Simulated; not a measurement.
The input (input.yaml):

```yaml
crystal:
  periodic: [false, false, false]
  atoms:
    - { symbol: Si, position_ang: [-0.242894, 0.084429, -0.021134] }
    - { symbol: O, position_ang: [-0.364752, -0.413439, 1.523229] }
    - { symbol: Si, position_ang: [-1.409739, -0.348552, 2.835323] }
    - { symbol: H, position_ang: [-2.76507, -0.732132, 2.398013] }
    - { symbol: H, position_ang: [-0.891042, -1.302305, 3.832028] }
    - { symbol: H, position_ang: [-1.412387, 1.021991, 3.379958] }
    - { symbol: H, position_ang: [1.108336, 0.467465, -0.376598] }
    - { symbol: F, position_ang: [-1.237457, 1.318047, -0.205813] }
    - { symbol: F, position_ang: [-0.771383, -1.064549, -0.983566] }
    - { symbol: F, position_ang: [1.928885, -1.963257, 1.423107] }
    - { symbol: H, position_ang: [1.182501, -1.552599, 1.731654] }
basis:
  gaussian: { orbitals: def2-SVP }
hamiltonian:
  xc: hf
neb:
  order_check: false
  images: 7
  f_tol: 0.05
  max_iterations: 60
  final_atoms:
    - { symbol: Si, position_ang: [0.2315753, -0.22993339, -0.48164516] }
    - { symbol: O, position_ang: [0.00475545, -0.73977426, 2.25515854] }
    - { symbol: Si, position_ang: [-1.28452492, -0.30636853, 3.21833787] }
    - { symbol: H, position_ang: [-2.47651722, -1.12551658, 2.9112843] }
    - { symbol: H, position_ang: [-0.93428891, -0.49677953, 4.64558374] }
    - { symbol: H, position_ang: [-1.5476426, 1.11741117, 2.94699942] }
    - { symbol: H, position_ang: [1.05838709, 0.74562439, 0.18852589] }
    - { symbol: F, position_ang: [-1.31884947, -0.08303106, -0.1710426] }
    - { symbol: F, position_ang: [0.36695193, -0.01160118, -2.05216635] }
    - { symbol: F, position_ang: [0.67680175, -1.735443, -0.23388855] }
    - { symbol: H, position_ang: [0.3483496, -1.61948902, 2.30905389] }
  initial_path:
    images:
      - { positions_ang: [[-0.242894, 0.084429, -0.021134], [-0.364752, -0.413439, 1.523229], [-1.409739, -0.348552, 2.835323], [-2.76507, -0.732132, 2.398013], [-0.891042, -1.302305, 3.832028], [-1.412387, 1.021991, 3.379958], [1.108336, 0.467465, -0.376598], [-1.237457, 1.318047, -0.205813], [-0.771383, -1.064549, -0.983566], [1.928885, -1.963257, 1.423107], [1.182501, -1.552599, 1.731654]] }
      - { positions_ang: [[-0.17947865, 0.07105897, -0.01266284], [-0.26966531, -0.31924517, 1.6528264], [-1.38489364, -0.36857969, 2.87545417], [-2.64013821, -0.84992393, 2.35067952], [-0.88572673, -1.28165018, 3.90931908], [-1.54677525, 0.96546639, 3.40199796], [1.17763896, 0.35025821, -0.40196562], [-1.10136441, 1.33124597, -0.2720392], [-0.77472665, -1.1036382, -0.87689209], [1.68292468, -1.85241557, 1.20612477], [1.0472032, -1.4274778, 1.70335885]] }
      - { positions_ang: [[-0.1160633, 0.05768894, -0.00419168], [-0.17457862, -0.22505133, 1.7824238], [-1.36004827, -0.38860738, 2.91558534], [-2.51520642, -0.96771585, 2.30334605], [-0.88041145, -1.26099535, 3.98661017], [-1.6811635, 0.90894177, 3.42403792], [1.24694192, 0.23305142, -0.42733325], [-0.96527183, 1.34444494, -0.3382654], [-0.7780703, -1.1427274, -0.77021818], [1.43696436, -1.74157414, 0.98914254], [0.9119054, -1.30235661, 1.6750637]] }
      - { positions_ang: [[-0.05264795, 0.0443189, 0.00427947], [-0.07949192, -0.1308575, 1.9120212], [-1.33520291, -0.40863507, 2.95571651], [-2.39027463, -1.08550778, 2.25601257], [-0.87509618, -1.24034053, 4.06390125], [-1.81555175, 0.85241716, 3.44607787], [1.31624489, 0.11584462, -0.45270087], [-0.82917924, 1.35764391, -0.40449159], [-0.78141395, -1.18181659, -0.66354427], [1.19100405, -1.63073271, 0.77216031], [0.7766076, -1.17723541, 1.64676855]] }
      - { positions_ang: [[0.0107674, 0.03094887, 0.01275063], [0.01559477, -0.03666367, 2.0416186], [-1.31035754, -0.42866276, 2.99584767], [-2.26534284, -1.20329971, 2.2086791], [-0.8697809, -1.21968571, 4.14119234], [-1.94994, 0.79589255, 3.46811783], [1.38554785, -0.00136217, -0.47806849], [-0.69308666, 1.37084289, -0.47071779], [-0.78475761, -1.22090579, -0.55687036], [0.94504373, -1.51989128, 0.55517807], [0.64130979, -1.05211421, 1.6184734]] }
      - { positions_ang: [[0.06596938, -0.03427169, -0.11084832], [0.01288494, -0.21244132, 2.09500359], [-1.30389938, -0.39808921, 3.05147022], [-2.31813644, -1.18385393, 2.3843304], [-0.8859079, -1.03895916, 4.26729019], [-1.84936565, 0.8762722, 3.33783823], [1.30375766, 0.18538447, -0.3114199], [-0.84952736, 1.0073744, -0.39579899], [-0.49683022, -0.91857964, -0.93069436], [0.87798323, -1.57377921, 0.35791142], [0.56806975, -1.19395791, 1.79111852]] }
      - { positions_ang: [[0.12117135, -0.09949226, -0.23444726], [0.01017511, -0.38821896, 2.14838857], [-1.29744123, -0.36751565, 3.10709277], [-2.37093003, -1.16440815, 2.5599817], [-0.90203491, -0.85823262, 4.39338804], [-1.7487913, 0.95665186, 3.20755863], [1.22196747, 0.37213111, -0.1447713], [-1.00596806, 0.64390591, -0.32088019], [-0.20890284, -0.61625349, -1.30451835], [0.81092274, -1.62766714, 0.16064476], [0.4948297, -1.33580161, 1.96376364]] }
      - { positions_ang: [[0.17637333, -0.16471282, -0.35804621], [0.00746528, -0.56399661, 2.20177355], [-1.29098307, -0.33694209, 3.16271532], [-2.42372363, -1.14496236, 2.735633], [-0.91816191, -0.67750608, 4.51948589], [-1.64821695, 1.03703151, 3.07727902], [1.14017728, 0.55887775, 0.0218773], [-1.16240877, 0.28043742, -0.2459614], [0.07902455, -0.31392733, -1.67834235], [0.74386224, -1.68155507, -0.03662189], [0.42158965, -1.47764532, 2.13640876]] }
      - { positions_ang: [[0.2315753, -0.22993339, -0.48164516], [0.00475545, -0.73977426, 2.25515854], [-1.28452492, -0.30636853, 3.21833787], [-2.47651722, -1.12551658, 2.9112843], [-0.93428891, -0.49677953, 4.64558374], [-1.5476426, 1.11741117, 2.94699942], [1.05838709, 0.74562439, 0.18852589], [-1.31884947, -0.08303106, -0.1710426], [0.36695193, -0.01160118, -2.05216635], [0.67680175, -1.735443, -0.23388855], [0.3483496, -1.61948902, 2.30905389]] }
```

Launched with:

```bash
$ dft run input.yaml --threads 2 --pin off --max-ram 3072MiB --backend cpu --events-out ev --progress --plain --runs-dir out
```

Hardware: 2 threads of Arm Neoverse V2, on a shared host.

Problem. Roughly how long does this run take, and how much memory?

Solution. 5.4 min, with a peak of 0.26 GiB, for 36 band iterations.
